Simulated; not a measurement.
Calculated with an electronic-structure code (gas phase, PBE0-D4/def2-TZVP geometries, no zero-point term in ΔE). CCSD(T)/CBS is the MP2 limit (def2-TZVPP, def2-QZVPP) plus CCSD(T) − MP2 in def2-TZVPP, frozen cores. Functionals use def2-TZVPP. def2 core potentials past Kr. For Hf, Sb outer-core shells are correlated without core-valence functions, which leaves a few kJ/mol of doubt a bond. Each species was taken in one conformer, which may not be the lowest.

Reaction (cleavage of the Si–Si bond): `[SiH3][SiH]1[CH2][SbH]1` + `[OH][Hf]([Cl])([Cl])[Cl]` → `[SiH3][O][Hf]([Cl])([Cl])[Cl]` + `[CH2]1[SiH2][SbH]1`

Problem. Is it downhill or uphill in electronic energy at CCSD(T)/CBS, and by how much? (Estimate.)

Solution. The program gave: Downhill: ΔE = -0.98 eV.

Problem. What do these levels give: PBE-D4, r2SCAN0-D4, CAM-B3LYP-D4, PBE-QIDH, revPBE, CAM-B3LYP, HF/def2-SVP, MP2/def2-SVP, CCSD/def2-SVP, CCSD(T)/def2-SVP, SCS-MP2/def2-QZVPP, HF/CBS(def2)? (An estimate is asked.)

Solution. Computed: PBE-D4 -0.73, r2SCAN0-D4 -0.94, CAM-B3LYP-D4 -1.05, PBE-QIDH -0.94, revPBE -0.77, CAM-B3LYP -1.08, HF/def2-SVP -1.17, MP2/def2-SVP -1.00, CCSD/def2-SVP -1.00, CCSD(T)/def2-SVP -0.98, SCS-MP2/def2-QZVPP -1.11, HF/CBS(def2) -1.32 eV.

Largest T1 diagnostic among the species: 0.014.

In def2-TZVPP, CCSD(T) changes the Hartree–Fock value by +0.27 eV (the triples alone add +0.04 eV) and MP2 changes it by +0.23 eV. From BLYP to BHLYP (50 % exact exchange), in def2-TZVPP and without D4, ΔE moves by −0.14 eV.

Wall times of runs on species here (6 to 11 atoms): PBE-D4/def2-TZVPP single point (4 runs), 2.6 to 2.8 s each on 2 to 4 threads, plus one NVIDIA H100 GPU for one of the runs; PBE0-D4/def2-TZVP vibrational analysis (4 runs), 87 s to 2.5 min each on 2 to 4 threads, plus one NVIDIA H100 GPU for one of the runs. They ran on various AMD EPYC, Arm Neoverse and Intel Xeon processors (where recorded). Some hosts and some GPUs were shared with other jobs. The program was a development build.
